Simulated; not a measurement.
Species: Be IV. Configuration: 1s0.5 2p0.5 (fractional occupations, a model configuration). All-electron calculation, scalar-relativistic Kohn-Sham, PBE, spin-polarised, spherical densities, point nucleus; open shells are filled with parallel spins first. Program: a radial shooting solver on a logarithmic mesh with Libxc functionals.

Radial electron density D(r) = 4 pi r^2 rho(r):

```
   r/bohr * D(r) (the largest magnitude, 1.13, reaches the edge; | marks zero)
  0.01679 | *
  0.01848 | *
  0.02034 | *
  0.02239 |  *
  0.02465 |  *
  0.02713 |   *
  0.02986 |    *
  0.03287 |    *
  0.03618 |     *
  0.03983 |       *
  0.04384 |        *
  0.04826 |         *
  0.05312 |           *
  0.05801 |             *
  0.06386 |               *
  0.07029 |                 *
  0.07737 |                    *
  0.08517 |                       *
  0.09375 |                          *
   0.1032 |                             *
   0.1136 |                                 *
    0.125 |                                     *
   0.1376 |                                        *
   0.1515 |                                           *
   0.1668 |                                               *
   0.1836 |                                                 *
   0.2021 |                                                    *
   0.2224 |                                                     *
   0.2448 |                                                      *
   0.2695 |                                                      *
   0.2967 |                                                     *
   0.3266 |                                                   *
   0.3595 |                                                *
   0.3957 |                                            *
   0.4356 |                                        *
   0.4794 |                                    *
   0.5278 |                                *
   0.5809 |                             *
   0.6395 |                         *
   0.7039 |                       *
   0.7748 |                     *
   0.8529 |                    *
   0.9388 |                   *
    1.033 |                  *
    1.138 |                 *
    1.242 |                *
    1.367 |               *
    1.505 |             *
    1.657 |          *
    1.824 |        *
    2.007 |      *
     2.21 |    *
    2.432 |  *
    2.677 | *
    2.947 |*
    3.244 *
    3.571 *
    3.931 *
    4.327 *
    4.763 *
```

D(r) has 1 maximum, at r = 0.253 bohr.

Time and hardware: the calculation behind this took 0.04 s (wall time) on one thread of Arm Neoverse V2. The host was shared with other jobs, which can slow a run.
